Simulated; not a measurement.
Reaction (ligand exchange at the Si–C bond): `[SiH3]C([SiH3])S` + `CO[AsH2]` → `CO[AsH][SiH3]` + `[SiH3]CS`

Isolated molecules relaxed with PBE0-D4/def2-TZVP; ΔE leaves out vibrations. CBS: MP2 limit from def2 TZ/QZ plus the TZ coupled-cluster correction, frozen cores. DFT in def2-TZVPP. B3LYP here is the variant with VWN-RPA as its local correlation; programs differ in this. For As outer-core shells are correlated without core-valence functions, which leaves a few kJ/mol of doubt a bond. Scalar relativity is left out up to krypton. One conformer a species, not always the lowest.

| level | ΔE (kcal/mol) |
| --- | --- |
| PBE-D4 | -4.6 |
| r2SCAN-D4 | -3.9 |
| PBE0-D4 | -4.1 |
| B3LYP-D4 | -3.7 |
| PBE | -5.6 |
| CCSD/def2-TZVPP | -2.8 |
| SCS-MP2/def2-QZVPP | -2.3 |
| CCSD/CBS(def2) | -3.2 |

Task: What does CCSD(T)/CBS give? (Best estimate.)

Result: The calculation gave: -2.9 kcal/mol. The listed levels differ from it by -1.7, -1.0, -1.2, -0.8, -2.7, 0.1, 0.6, -0.3 kcal/mol.

Largest T1 diagnostic among the species: 0.012.

The D4 term adds +1.7 kcal/mol with B3LYP and +0.9 kcal/mol with PBE0; it sums over pairs of atoms, weighted by their polarisabilities, and B3LYP, whose exchange is more repulsive, gets the larger term. In def2-TZVPP, CCSD(T) changes the Hartree–Fock value by +1.5 kcal/mol (the triples alone add +0.3 kcal/mol) and MP2 changes it by +2.2 kcal/mol.

CCSD(T)/CBS has its own doubt, a few kJ/mol and more with outer-core shells, so smaller differences from it don't rank the levels.

Wall-clock times of runs on species here (8 to 12 atoms): PBE-D4/def2-TZVPP single point (4 runs), 2 to 5.5 s each on 2 to 4 threads; B3LYP-D4/def2-TZVPP single point (4 runs), 3 to 11 s each on 2 to 4 threads; PBE0-D4/def2-TZVP relaxation (4 runs), 17 s to 2.6 min each on 2 to 4 threads; PBE0-D4/def2-TZVP vibrational analysis (3 runs), 78 s to 13 min each on 2 threads. The processor was Arm Neoverse V1 (where recorded). Some hosts were shared with other jobs. The program was a development build.
